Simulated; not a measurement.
Reactions of CH₅F₃Si₂, SMILES `F[SiH2]C[SiH](F)F`.

Isolated molecules relaxed with PBE0-D4/def2-TZVP; ΔE leaves out vibrations. CCSD(T)/CBS is the MP2 limit (def2-TZVPP, def2-QZVPP) plus CCSD(T) − MP2 in def2-TZVPP, frozen cores. This one scheme is used for every species. For Ge outer-core shells are correlated without core-valence functions, which leaves a few kJ/mol of doubt a bond. Scalar relativity is left out up to krypton. Each species was taken in one conformer, which may not be the lowest.

**Question.** Order these by ΔE at CCSD(T)/CBS, lowest first. (Best estimate.)
A. `F[SiH2]C[SiH](F)F` + `C=C(C)F` → `C=C(C)[SiH2]F` + `FC[SiH](F)F`
B. `F[SiH2]C[SiH](F)F` + `B[NH][GeH3]` → `BN[SiH2]F` + `F[SiH](F)[CH2][GeH3]`
C. `F[SiH2]C[SiH](F)F` + `BOC(C)F` → `CC(F)[SiH2]F` + `BOC[SiH](F)F`
D. `F[SiH2]C[SiH](F)F` + `C[SiH2][NH][GeH3]` → `F[SiH](F)[NH][GeH3]` + `C[SiH2]C[SiH2]F`
E. `F[SiH2]C[SiH](F)F` + `O=CO` → `O=CO[SiH2]F` + `C[SiH](F)F`
F. `F[SiH2]C[SiH](F)F` + `NBO` → `NBOC[SiH2]F` + `F[SiH2]F`
G. `F[SiH2]C[SiH](F)F` + `N=CF` → `F/C=N/[SiH2]F` + `C[SiH](F)F`
H. `F[SiH2]C[SiH](F)F` + `NC[SiH](O)O` → `NC[SiH2]F` + `O[SiH](O)C[SiH](F)F`

**Answer.** E (-0.88 eV), G (-0.58 eV), B (-0.44 eV), D (-0.21 eV), H (-0.05 eV), A (+0.79 eV), C (+1.14 eV), F (+1.41 eV).

Largest T1 diagnostic: 0.016, for `O=CO`.

Wall-clock times of runs on species here: CCSD(T)/def2-QZVPP single point (4 runs), 6.5 s to 8 min each. They ran on 2 to 4 threads of AMD EPYC or Arm Neoverse V2 (where recorded), plus one NVIDIA H100 GPU for one of the runs. Some shared hosts and GPUs; development build.
